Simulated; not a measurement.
[OsCp(C5H4CH2OH)]+ (C₁₁H₁₂OOs⁺). Total charge 1; doublet. Geometry r2SCAN-D4/def2-SVP, basis def2-TZVP.

```xyz
25

C    -1.777    1.566    0.595
C    -1.846    0.397    1.416
C    -2.248   -0.723    0.616
C    -2.472   -0.232   -0.717
C    -2.178    1.178   -0.729
C     1.868   -0.311   -0.039
C     2.376   -0.303    1.371
C     1.232   -1.447   -0.660
C     0.665   -0.993   -1.897
C     0.922    0.419   -2.015
C     1.663    0.842   -0.861
O     1.232   -0.586    2.170
Os   -0.348    0.052   -0.245
H    -1.508    2.571    0.918
H    -1.546    0.345    2.464
H    -2.403   -1.744    0.962
H    -2.816   -0.826   -1.564
H    -2.252    1.843   -1.591
H     3.162   -1.071    1.499
H     2.812    0.684    1.603
H     1.462   -0.488    3.106
H     1.222   -2.469   -0.280
H     0.138   -1.613   -2.623
H     0.616    1.059   -2.843
H     2.025    1.851   -0.657
```

| run | HOMO (eV) | LUMO (eV) |
| --- | --- | --- |
| A | -9.60 | -8.46 |
| B | -10.66 | -7.58 |
| C | -12.03 | -6.42 |
| D | -9.41 | -8.80 |

In the def2 sets Os takes a core potential; there is no spin–orbit coupling. Single mean-field runs in def2-TZVP are fitted with def2-universal-jkfit.

HOMO and LUMO are taken over both spins.

Problem. The runs used CAM-B3LYP, PBE, PBE0, r2SCAN. Estimate which is which.

Solution. A r2SCAN (0 % exact exchange); B PBE0 (25 % exact exchange); C CAM-B3LYP (range-separated); D PBE (0 % exact exchange). Exact exchange lowers occupied and raises empty levels; among semilocal functionals meta-GGAs tend to open the gap a little, and such runs are hard to tell apart. The gap grows from 0.61 eV (PBE) to 5.61 eV (CAM-B3LYP).

Time and hardware: 4 timed runs behind this (inputs of 25 atoms) took 9.5 to 13 s of wall time each, on one NVIDIA H100 GPU, with 2 threads of AMD EPYC 7R13. For example: r2SCAN-D4/def2-TZVP single point, 9.5 s. Launch command: `dft run in.yaml --threads 2 --pin off --events-out ev --progress --plain --max-ram 32768MiB --backend cuda --devices 0, --max-vram 18GiB`. The hosts and some GPUs were shared, and the program was a development build.
